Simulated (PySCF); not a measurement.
H4P2, charge -1, doublet, at the geometry of the source list (a state made from the parent by changing its charge; the spin is typed, not shown lowest); HF/def2-SVP, IEF-PCM(acetonitrile) (PySCF).

PySCF was given this input:
```python
from pyscf import gto, scf, solvent

mol = gto.M(
    atom='''
P    -1.052500   -0.337700    0.491800
P     1.043000    0.208100    0.579500
H    -1.481100    0.981800    0.361800
H    -1.148500   -0.557600   -0.881400
H     1.476800   -1.043700    0.148300
H     1.162200    0.749200   -0.699800
''',
    basis='def2-svp',
    charge=-1,
    spin=1,
    verbose=4,
)

mf = scf.UHF(mol)
mf = mf.PCM()
mf.with_solvent.method = 'IEF-PCM'
mf.with_solvent.eps = 35.688
mf.with_solvent.vdw_scale = 1.0
mf.kernel()
```

Output, abridged:

```
PySCF version 2.14.0

[INPUT] verbose = 4
[INPUT] num. atoms = 6
[INPUT] num. electrons = 35
[INPUT] charge = -1
[INPUT] spin (= nelec alpha-beta = 2S) = 1
[INPUT] symmetry False subgroup None
[INPUT] Mole.unit = angstrom
[INPUT] Symbol           X                Y                Z      unit          X                Y                Z       unit  Magmom
[INPUT]  1 P     -1.052500000000  -0.337700000000   0.491800000000 AA   -1.988936746105  -0.638160512266   0.929367308061 Bohr   0.0
[INPUT]  2 P      1.043000000000   0.208100000000   0.579500000000 AA    1.970984347921   0.393252006522   1.095096289185 Bohr   0.0
[INPUT]  3 H     -1.481100000000   0.981800000000   0.361800000000 AA   -2.798873363093   1.855333109098   0.683702911868 Bohr   0.0
[INPUT]  4 H     -1.148500000000  -0.557600000000  -0.881400000000 AA   -2.170350454063  -1.053711287057  -1.665604606192 Bohr   0.0
[INPUT]  5 H      1.476800000000  -1.043700000000   0.148300000000 AA    2.790747540758  -1.972307156209   0.280246384273 Bohr   0.0
[INPUT]  6 H      1.162200000000   0.749200000000  -0.699800000000 AA    2.196239701970   1.415782812524  -1.322430341971 Bohr   0.0

nuclear repulsion = 90.7496690285268
number of shells = 28
number of NR pGTOs = 100
number of NR cGTOs = 56
basis = def2-svp
ecp = {}

******** <class 'pyscf.solvent._attach_solvent.PCMUHF'> ********
method = PCMUHF
initial guess = minao
damping factor = 0
level_shift factor = 0
DIIS = <class 'pyscf.scf.diis.CDIIS'>
diis_start_cycle = 1
diis_space = 8
diis_damp = 0
SCF conv_tol = 1e-09
SCF conv_tol_grad = None
SCF max_cycles = 50
direct_scf = True
direct_scf_tol = 1e-13
number electrons alpha = 18  beta = 17
******** <class 'pyscf.solvent.pcm.PCM'> (In testing) ********

WARN: PCM is an experimental feature. It is still in testing.
Features and APIs may be changed in the future.

lebedev_order = 29 (302 grids per sphere)
eps = 35.688
frozen = False
Set gradient conv threshold to 3.16228e-05
PCM E_diel = -0.00313385519780719
Solvent Energy = -0.00313385519780719
init E= -683.463660396319

PCM E_diel = -0.0981080982981865
Solvent Energy = -0.0981080982981865
cycle= 1 E= -683.507057940251  delta_E= -0.0434  |g|= 0.151  |ddm|= 3.26
PCM E_diel = -0.0940977159129051
Solvent Energy = -0.0940977159129051
cycle= 2 E= -683.531099633341  delta_E= -0.024  |g|= 0.0495  |ddm|= 0.405
PCM E_diel = -0.0946258916601711
Solvent Energy = -0.0946258916601711
cycle= 3 E= -683.534200646403  delta_E= -0.0031  |g|= 0.0182  |ddm|= 0.215
PCM E_diel = -0.0946318570929701
Solvent Energy = -0.0946318570929701
cycle= 4 E= -683.534819286881  delta_E= -0.000619  |g|= 0.00604  |ddm|= 0.0902
PCM E_diel = -0.0946148084260371
Solvent Energy = -0.0946148084260371
cycle= 5 E= -683.534908755537  delta_E= -8.95e-05  |g|= 0.00253  |ddm|= 0.0548
PCM E_diel = -0.094596494953739
Solvent Energy = -0.094596494953739
cycle= 6 E= -683.534930096481  delta_E= -2.13e-05  |g|= 0.000982  |ddm|= 0.0309
PCM E_diel = -0.0945937179284938
Solvent Energy = -0.0945937179284938
cycle= 7 E= -683.534934056208  delta_E= -3.96e-06  |g|= 0.000357  |ddm|= 0.0147
PCM E_diel = -0.0945978487133351
Solvent Energy = -0.0945978487133351
cycle= 8 E= -683.534934656219  delta_E= -6e-07  |g|= 0.000137  |ddm|= 0.00625
PCM E_diel = -0.094600459471451
Solvent Energy = -0.094600459471451
cycle= 9 E= -683.534934777188  delta_E= -1.21e-07  |g|= 8.66e-05  |ddm|= 0.00279
PCM E_diel = -0.0946027609054065
Solvent Energy = -0.0946027609054065
cycle= 10 E= -683.534934859804  delta_E= -8.26e-08  |g|= 5.96e-05  |ddm|= 0.00307
PCM E_diel = -0.0946053440440236
Solvent Energy = -0.0946053440440236
cycle= 11 E= -683.534934916848  delta_E= -5.7e-08  |g|= 4.05e-05  |ddm|= 0.00335
PCM E_diel = -0.0946070040542123
Solvent Energy = -0.0946070040542123
cycle= 12 E= -683.534934944166  delta_E= -2.73e-08  |g|= 2.67e-05  |ddm|= 0.00248
PCM E_diel = -0.0946079866692474
Solvent Energy = -0.0946079866692474
cycle= 13 E= -683.534934959111  delta_E= -1.49e-08  |g|= 1.32e-05  |ddm|= 0.00249
PCM E_diel = -0.0946078447059827
Solvent Energy = -0.0946078447059827
cycle= 14 E= -683.534934961456  delta_E= -2.35e-09  |g|= 9.05e-06  |ddm|= 0.000792
PCM E_diel = -0.0946074766708967
Solvent Energy = -0.0946074766708967
cycle= 15 E= -683.534934962508  delta_E= -1.05e-09  |g|= 5.65e-06  |ddm|= 0.0005
PCM E_diel = -0.0946071168295916
Solvent Energy = -0.0946071168295916
cycle= 16 E= -683.53493496299  delta_E= -4.82e-10  |g|= 2.64e-06  |ddm|= 0.000387
PCM E_diel = -0.0946070913710234
Solvent Energy = -0.0946070913710234
Extra cycle  E= -683.534934963013  delta_E= -2.3e-11  |g|= 2.12e-06  |ddm|= 2.6e-05
converged SCF energy = -683.534934963013  <S^2> = 0.7767154  2S+1 = 2.0265393
```
